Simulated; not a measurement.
A structure relaxed at r2SCAN-D4/def2-SVP, charge 0, singlet:

| atom | x (Å) | y (Å) | z (Å) |
| --- | --- | --- | --- |
| Ga1 | -0.004 | 0.099 | -0.095 |
| C2 | 0.396 | -1.719 | -0.722 |
| H3 | 0.617 | -1.745 | -1.800 |
| H4 | -0.459 | -2.390 | -0.532 |
| H5 | 1.260 | -2.141 | -0.182 |
| C6 | -0.350 | 0.636 | 1.763 |
| H7 | -0.627 | 1.699 | 1.841 |
| H8 | 0.545 | 0.469 | 2.385 |
| H9 | -1.163 | 0.034 | 2.202 |
| N10 | -0.060 | 1.410 | -1.355 |
| H11 | 0.107 | 1.264 | -2.345 |
| H12 | -0.262 | 2.386 | -1.162 |

(1) Give its formula, name or SMILES.

(2) Summarise the bond lengths by kind (pairs closer than 1.2 times the sum of covalent radii, bridged metal pairs left out).

## Answers

(1) GaMe2(NH2) (C₂H₈GaN).

(2) 2 × C–Ga 1.96 Å; 1 × Ga–N 1.82 Å; 6 × C–H 1.10 Å; 2 × H–N 1.01 Å.

Cost: the r2SCAN-D4/def2-SVP relaxation behind this (12 atoms in its input) took 57 s of wall time on 4 threads of Intel Xeon at 2.5 GHz. The host was shared with other jobs. The program was a development build.
